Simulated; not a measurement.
C2H8BFSi, SMILES `CC([SiH3])BF`. The species carries charge 0 and has multiplicity 1. The structure was optimised at the PBE0-D4/def2-TZVP level. It is one conformer, not always the lowest.

```xyz
13

C     0.510    0.363   -1.383
C    -0.378   -0.217   -0.276
Si    0.711   -0.783    1.168
B    -1.423    0.765    0.300
F    -2.536    0.303    0.862
H     0.989    1.290   -1.057
H     1.302   -0.330   -1.679
H    -0.072    0.596   -2.278
H    -0.879   -1.140   -0.598
H     1.715   -1.750    0.650
H     1.434    0.378    1.753
H    -0.098   -1.432    2.232
H    -1.275    1.958    0.308
```

What is the dipole moment at PBE/def2-TZVPP? (Estimate.)

The calculation gave: 1.41 D, with components (0.86, -0.24, -1.09) D in this frame, pointing from negative to positive charge.

And with r2SCAN, B3LYP, ωB97M-V? (Best estimate.)

Computed: r2SCAN 1.45 D, B3LYP 1.45 D, ωB97M-V 1.42 D.

Give the Mulliken charges with PBE, r2SCAN, B3LYP in def2-TZVPP. (An estimate is asked.)

The program gave:
```json
{"atom": "C1", "PBE": "-0.27", "r2SCAN": "-0.16", "B3LYP": "-0.28"}
{"atom": "C2", "PBE": "-0.06", "r2SCAN": "-0.08", "B3LYP": "-0.09"}
{"atom": "Si3", "PBE": "0.16", "r2SCAN": "0.25", "B3LYP": "0.23"}
{"atom": "B4", "PBE": "0.18", "r2SCAN": "0.26", "B3LYP": "0.20"}
{"atom": "F5", "PBE": "-0.19", "r2SCAN": "-0.25", "B3LYP": "-0.24"}
{"atom": "H6", "PBE": "0.10", "r2SCAN": "0.06", "B3LYP": "0.10"}
{"atom": "H7", "PBE": "0.09", "r2SCAN": "0.06", "B3LYP": "0.10"}
{"atom": "H8", "PBE": "0.09", "r2SCAN": "0.05", "B3LYP": "0.09"}
{"atom": "H9", "PBE": "0.09", "r2SCAN": "0.06", "B3LYP": "0.08"}
{"atom": "H10", "PBE": "-0.05", "r2SCAN": "-0.07", "B3LYP": "-0.06"}
{"atom": "H11", "PBE": "-0.05", "r2SCAN": "-0.06", "B3LYP": "-0.06"}
{"atom": "H12", "PBE": "-0.04", "r2SCAN": "-0.06", "B3LYP": "-0.05"}
{"atom": "H13", "PBE": "-0.04", "r2SCAN": "-0.04", "B3LYP": "-0.02"}
```

B3LYP here is the variant with VWN-RPA as its local correlation; programs differ in this.

Wall times of runs on this molecule (13 atoms): PBE0-D4/def2-TZVPP single point, 3.2 s; B97M-V/def2-TZVPP single point, 6 s; wB97M-V/def2-TZVPP single point, 8.5 s; PBE0-D4/def2-TZVP relaxation, 30 s; PBE0-D4/def2-TZVP vibrational analysis, 2.5 min. They ran on 4 threads of Intel Xeon 6975P-C. The hosts were shared, and the program was a development build.
